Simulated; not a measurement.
Molecular dynamics of C2HTe

The input (input.yaml):

```yaml
crystal:
  periodic: [false, false, false]
  atoms:
    - { symbol: C, position_ang: [-0.547606, -0.568549, 0.888824] }
    - { symbol: C, position_ang: [-0.344232, 0.192127, -0.160014] }
    - { symbol: Te, position_ang: [1.628645, -0.481465, 0.197954] }
    - { symbol: H, position_ang: [-0.736807, 0.857887, -0.926774] }
magnetization:
  spin_polarized: true
  initial_magnetization: 1
basis:
  gaussian: { orbitals: def2-SVP }
hamiltonian:
  xc: pbe0
  dispersion: d4
md:
  timestep: 0.25
  n_steps: 100
  ensemble: nve
  temperature: 300.0
  initial_velocities: maxwell_boltzmann
  seed: 185222
  masses: [{ species: H, mass: 10.0 }]
```

Launched with:

```bash
$ dft run input.yaml --threads 1 --pin off --max-ram 2048MiB --backend cpu --events-out ev --progress --plain --runs-dir out
```

It starts from a relaxed structure.

Output, in part (one step line in 2, the closing report, with atoms numbered from 0):

```
md step     0: t =     0.00 fs  T =   300.0 K  F+E_penalty+E_count = -9375.52694904 eV  E_kin = 0.077556 eV  conserved = -9375.44939304 eV  (50 SCF iters)
md step     2: t =     0.50 fs  T =   299.5 K  F+E_penalty+E_count = -9375.52681085 eV  E_kin = 0.077418 eV  conserved = -9375.44939307 eV  (32 SCF iters)
md step     4: t =     1.00 fs  T =   297.9 K  F+E_penalty+E_count = -9375.52639530 eV  E_kin = 0.077002 eV  conserved = -9375.44939294 eV  (33 SCF iters)
md step     6: t =     1.50 fs  T =   295.2 K  F+E_penalty+E_count = -9375.52571221 eV  E_kin = 0.076320 eV  conserved = -9375.44939269 eV  (32 SCF iters)
md step     8: t =     2.00 fs  T =   291.6 K  F+E_penalty+E_count = -9375.52477999 eV  E_kin = 0.075388 eV  conserved = -9375.44939232 eV  (32 SCF iters)
md step    10: t =     2.50 fs  T =   287.1 K  F+E_penalty+E_count = -9375.52362396 eV  E_kin = 0.074232 eV  conserved = -9375.44939188 eV  (33 SCF iters)
md step    12: t =     3.00 fs  T =   281.9 K  F+E_penalty+E_count = -9375.52227410 eV  E_kin = 0.072883 eV  conserved = -9375.44939140 eV  (31 SCF iters)
md step    14: t =     3.50 fs  T =   276.1 K  F+E_penalty+E_count = -9375.52076254 eV  E_kin = 0.071372 eV  conserved = -9375.44939093 eV  (33 SCF iters)
md step    16: t =     4.00 fs  T =   269.7 K  F+E_penalty+E_count = -9375.51912112 eV  E_kin = 0.069731 eV  conserved = -9375.44939049 eV  (33 SCF iters)
md step    18: t =     4.50 fs  T =   263.0 K  F+E_penalty+E_count = -9375.51737918 eV  E_kin = 0.067989 eV  conserved = -9375.44939012 eV  (32 SCF iters)
md step    20: t =     5.00 fs  T =   256.0 K  F+E_penalty+E_count = -9375.51556186 eV  E_kin = 0.066172 eV  conserved = -9375.44938981 eV  (32 SCF iters)
md step    22: t =     5.50 fs  T =   248.7 K  F+E_penalty+E_count = -9375.51368911 eV  E_kin = 0.064300 eV  conserved = -9375.44938960 eV  (32 SCF iters)
md step    24: t =     6.00 fs  T =   241.3 K  F+E_penalty+E_count = -9375.51177528 eV  E_kin = 0.062386 eV  conserved = -9375.44938947 eV  (31 SCF iters)
md step    26: t =     6.50 fs  T =   233.8 K  F+E_penalty+E_count = -9375.50982954 eV  E_kin = 0.060440 eV  conserved = -9375.44938940 eV  (31 SCF iters)
md step    28: t =     7.00 fs  T =   226.2 K  F+E_penalty+E_count = -9375.50785680 eV  E_kin = 0.058467 eV  conserved = -9375.44938938 eV  (32 SCF iters)
md step    30: t =     7.50 fs  T =   218.4 K  F+E_penalty+E_count = -9375.50585906 eV  E_kin = 0.056470 eV  conserved = -9375.44938937 eV  (48 SCF iters)
md step    32: t =     8.00 fs  T =   210.6 K  F+E_penalty+E_count = -9375.50383701 eV  E_kin = 0.054448 eV  conserved = -9375.44938936 eV  (32 SCF iters)
md step    34: t =     8.50 fs  T =   202.7 K  F+E_penalty+E_count = -9375.50179163 eV  E_kin = 0.052402 eV  conserved = -9375.44938931 eV  (32 SCF iters)
md step    36: t =     9.00 fs  T =   194.7 K  F+E_penalty+E_count = -9375.49972560 eV  E_kin = 0.050336 eV  conserved = -9375.44938923 eV  (30 SCF iters)
md step    38: t =     9.50 fs  T =   186.7 K  F+E_penalty+E_count = -9375.49764430 eV  E_kin = 0.048255 eV  conserved = -9375.44938909 eV  (30 SCF iters)
md step    40: t =    10.00 fs  T =   178.6 K  F+E_penalty+E_count = -9375.49555640 eV  E_kin = 0.046168 eV  conserved = -9375.44938889 eV  (32 SCF iters)
md step    42: t =    10.50 fs  T =   170.5 K  F+E_penalty+E_count = -9375.49347386 eV  E_kin = 0.044085 eV  conserved = -9375.44938865 eV  (32 SCF iters)
md step    44: t =    11.00 fs  T =   162.6 K  F+E_penalty+E_count = -9375.49141136 eV  E_kin = 0.042023 eV  conserved = -9375.44938839 eV  (33 SCF iters)
md step    46: t =    11.50 fs  T =   154.7 K  F+E_penalty+E_count = -9375.48938535 eV  E_kin = 0.039997 eV  conserved = -9375.44938812 eV  (32 SCF iters)
md step    48: t =    12.00 fs  T =   147.1 K  F+E_penalty+E_count = -9375.48741260 eV  E_kin = 0.038025 eV  conserved = -9375.44938786 eV  (32 SCF iters)
md step    50: t =    12.50 fs  T =   139.7 K  F+E_penalty+E_count = -9375.48550864 eV  E_kin = 0.036121 eV  conserved = -9375.44938766 eV  (32 SCF iters)
md step    52: t =    13.00 fs  T =   132.7 K  F+E_penalty+E_count = -9375.48368616 eV  E_kin = 0.034299 eV  conserved = -9375.44938752 eV  (32 SCF iters)
md step    54: t =    13.50 fs  T =   126.0 K  F+E_penalty+E_count = -9375.48195356 eV  E_kin = 0.032566 eV  conserved = -9375.44938746 eV  (32 SCF iters)
md step    56: t =    14.00 fs  T =   119.6 K  F+E_penalty+E_count = -9375.48031388 eV  E_kin = 0.030926 eV  conserved = -9375.44938750 eV  (32 SCF iters)
md step    58: t =    14.50 fs  T =   113.6 K  F+E_penalty+E_count = -9375.47876416 eV  E_kin = 0.029377 eV  conserved = -9375.44938764 eV  (31 SCF iters)
md step    60: t =    15.00 fs  T =   108.0 K  F+E_penalty+E_count = -9375.47729558 eV  E_kin = 0.027908 eV  conserved = -9375.44938785 eV  (32 SCF iters)
md step    62: t =    15.50 fs  T =   102.5 K  F+E_penalty+E_count = -9375.47589410 eV  E_kin = 0.026506 eV  conserved = -9375.44938813 eV  (31 SCF iters)
md step    64: t =    16.00 fs  T =    97.3 K  F+E_penalty+E_count = -9375.47454185 eV  E_kin = 0.025153 eV  conserved = -9375.44938843 eV  (31 SCF iters)
md step    66: t =    16.50 fs  T =    92.2 K  F+E_penalty+E_count = -9375.47321907 eV  E_kin = 0.023830 eV  conserved = -9375.44938874 eV  (33 SCF iters)
md step    68: t =    17.00 fs  T =    87.1 K  F+E_penalty+E_count = -9375.47190643 eV  E_kin = 0.022517 eV  conserved = -9375.44938901 eV  (33 SCF iters)
md step    70: t =    17.50 fs  T =    82.0 K  F+E_penalty+E_count = -9375.47058750 eV  E_kin = 0.021198 eV  conserved = -9375.44938919 eV  (32 SCF iters)
md step    72: t =    18.00 fs  T =    76.8 K  F+E_penalty+E_count = -9375.46925118 eV  E_kin = 0.019862 eV  conserved = -9375.44938927 eV  (34 SCF iters)
md step    74: t =    18.50 fs  T =    71.6 K  F+E_penalty+E_count = -9375.46789365 eV  E_kin = 0.018504 eV  conserved = -9375.44938920 eV  (34 SCF iters)
md step    76: t =    19.00 fs  T =    66.3 K  F+E_penalty+E_count = -9375.46651976 eV  E_kin = 0.017131 eV  conserved = -9375.44938900 eV  (34 SCF iters)
md step    78: t =    19.50 fs  T =    60.9 K  F+E_penalty+E_count = -9375.46514353 eV  E_kin = 0.015755 eV  conserved = -9375.44938865 eV  (32 SCF iters)
md step    80: t =    20.00 fs  T =    55.7 K  F+E_penalty+E_count = -9375.46378761 eV  E_kin = 0.014399 eV  conserved = -9375.44938819 eV  (33 SCF iters)
md step    82: t =    20.50 fs  T =    50.7 K  F+E_penalty+E_count = -9375.46248184 eV  E_kin = 0.013094 eV  conserved = -9375.44938765 eV  (30 SCF iters)
md step    84: t =    21.00 fs  T =    45.9 K  F+E_penalty+E_count = -9375.46126084 eV  E_kin = 0.011874 eV  conserved = -9375.44938710 eV  (28 SCF iters)
md step    86: t =    21.50 fs  T =    41.7 K  F+E_penalty+E_count = -9375.46016109 eV  E_kin = 0.010775 eV  conserved = -9375.44938657 eV  (30 SCF iters)
md step    88: t =    22.00 fs  T =    38.0 K  F+E_penalty+E_count = -9375.45921757 eV  E_kin = 0.009831 eV  conserved = -9375.44938611 eV  (30 SCF iters)
md step    90: t =    22.50 fs  T =    35.1 K  F+E_penalty+E_count = -9375.45846055 eV  E_kin = 0.009075 eV  conserved = -9375.44938576 eV  (30 SCF iters)
md step    92: t =    23.00 fs  T =    33.0 K  F+E_penalty+E_count = -9375.45791289 eV  E_kin = 0.008527 eV  conserved = -9375.44938556 eV  (56 SCF iters)
md step    94: t =    23.50 fs  T =    31.7 K  F+E_penalty+E_count = -9375.45758812 eV  E_kin = 0.008203 eV  conserved = -9375.44938552 eV  (30 SCF iters)
md step    96: t =    24.00 fs  T =    31.3 K  F+E_penalty+E_count = -9375.45748952 eV  E_kin = 0.008104 eV  conserved = -9375.44938564 eV  (30 SCF iters)
md step    98: t =    24.50 fs  T =    31.8 K  F+E_penalty+E_count = -9375.45761043 eV  E_kin = 0.008225 eV  conserved = -9375.44938590 eV  (32 SCF iters)
md step   100: t =    25.00 fs  T =    33.1 K  F+E_penalty+E_count = -9375.45793553 eV  E_kin = 0.008549 eV  conserved = -9375.44938625 eV  (50 SCF iters)
Total energy: -9375.45795314 eV, -344.5417248641 hartree
Atom 0 at    -0.519013    -0.592767     0.922195 Å, force    -0.355826    -0.216915     0.334149 eV/Å
Atom 1 at    -0.369157     0.154772    -0.131933 Å, force     0.400695     0.253713    -0.292802 eV/Å
Atom 2 at     1.616089    -0.474462     0.192485 Å, force     0.578510    -0.258085     0.160170 eV/Å
Atom 3 at    -0.580996     0.842489    -0.930803 Å, force    -0.623380     0.221287    -0.201517 eV/Å
Dipole moment:     0.355499     0.273051    -0.444547 e Å
```

The run went to its last step. The conserved energy stayed within 0.0018 meV per atom of its start (net change 0.0018 meV per atom), so the integration is sound. A run of 0.025 ps of so small a system gives no equilibrium averages.

The same pairs are bonded in the first frame and the last. Pairs count as bonded within 1.25 times the sum of covalent radii (0.12 Å more for H–H).

Last frame:

```xyz
4
Properties=species:S:1:pos:R:3
C -0.519 -0.593 0.922
C -0.369 0.155 -0.132
Te 1.616 -0.474 0.193
H -0.581 0.843 -0.931
```

Time of the run: 5.2 min on 1 thread of Arm Neoverse V1, on a shared host, peak memory 0.15 GiB.
